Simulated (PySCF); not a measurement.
Intended: C3H10GeSe, singlet, at a GFN2-xTB geometry, CASSCF(6,7)/STO-3G run with PySCF.

PySCF was given this input:
```python
from pyscf import gto, scf, mcscf
import numpy

mol = gto.M(
    atom='''
C    -0.54787641    1.53623469   -1.63284809
Ge   -0.57818788   -0.03746032   -0.40917151
C    -0.46277405   -1.74943109   -1.40980308
C    -2.17652016    0.01073022    0.78155249
Se    1.38050090    0.05063400    0.95880341
H    -1.39482097    1.49101691   -2.30984007
H    -0.60401289    2.46521772   -1.07232941
H     0.36533935    1.54424570   -2.22049247
H    -0.42441294   -2.59072843   -0.72337462
H    -1.32952397   -1.86847410   -2.05338911
H     0.43123916   -1.77138561   -2.02670381
H    -3.08057695   -0.07381709    0.18714040
H    -2.21675399    0.94165639    1.34004895
H    -2.14867968   -0.81271702    1.48901819
H     1.09020836    1.36695693    1.45068603
''',
    basis='sto-3g',
    verbose=3,
)

mf = scf.RHF(mol)
mf.kernel()
mc = mcscf.CASSCF(mf, 62, 6)
mc.fix_spin_(ss=0.0)
mc.kernel()
occ = numpy.linalg.eigvalsh(mc.fcisolver.make_rdm1(mc.ci, mc.ncas, mc.nelecas))[::-1]
ss = mc.fcisolver.spin_square(mc.ci, mc.ncas, mc.nelecas)[0]
print('natural occupations', occ.round(4), ' <S^2>', round(ss, 4))
```

Output, abridged:

```
converged SCF energy = -4543.44523041843
Traceback (most recent call last):
  File "input.py", line 30, in <module>
  File "site-packages/pyscf/mcscf/mc1step.py", line 870, in kernel
  File "site-packages/pyscf/mcscf/casci.py", line 878, in check_sanity
AssertionError
```

### Question
Why isn't this the intended calculation, and what should change?

### Answer
The active space reaches past the basis. The run stops with an error: `AssertionError`. Mend: 7 orbitals.
```diff
 mf.kernel()
-mc = mcscf.CASSCF(mf, 62, 6)
+mc = mcscf.CASSCF(mf, 7, 6)
 mc.fix_spin_(ss=0.0)
```
The mended run converges to -4543.48248 Eh.
